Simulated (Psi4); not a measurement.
MP2, SCS-MP2 and SOS-MP2 from spin components

System: H2BClF2S (SMILES FB(F)Cl.S), singlet, at the geometry of the source list. Level: MP2/cc-pVDZ (Psi4). Sums are taken with unrounded values, so a last digit can differ.

Input for Psi4:
```
memory 2 GB

molecule mol {
0 1
  B     0.842900    0.562700   -0.165600
  F     1.728300   -0.239600   -0.735300
  F     0.853400    0.550200    1.165200
  Cl    0.270200    1.975200   -1.003000
  S    -1.100600   -0.958200   -0.354100
  H    -0.729000   -1.709900    0.682700
  H    -1.865200   -0.180400    0.410100
}

set basis cc-pvdz
set reference rhf
set freeze_core true

energy('mp2')
print_variables()
```

It gave an SCF energy of -1081.928319 Eh, a same-spin correlation energy of -0.197704 Eh and an opposite-spin one of -0.539858 Eh.

Problem. Work out the MP2, SCS-MP2 (6/5 and 1/3) and SOS-MP2 (1.3 and 0) correlation and total energies.

Solution. MP2: -0.539858 + (-0.197704) = -0.737562 Eh, total -1082.665881 Eh, as the program printed. SCS-MP2: 1.2 × (-0.539858) + (-0.197704)/3 = -0.713731 Eh, total -1082.642050 Eh. SOS-MP2: 1.3 × (-0.539858) = -0.701815 Eh, total -1082.630135 Eh. Opposite spins carry 73 % of the MP2 correlation; same-spin pairs are already kept apart by exchange.
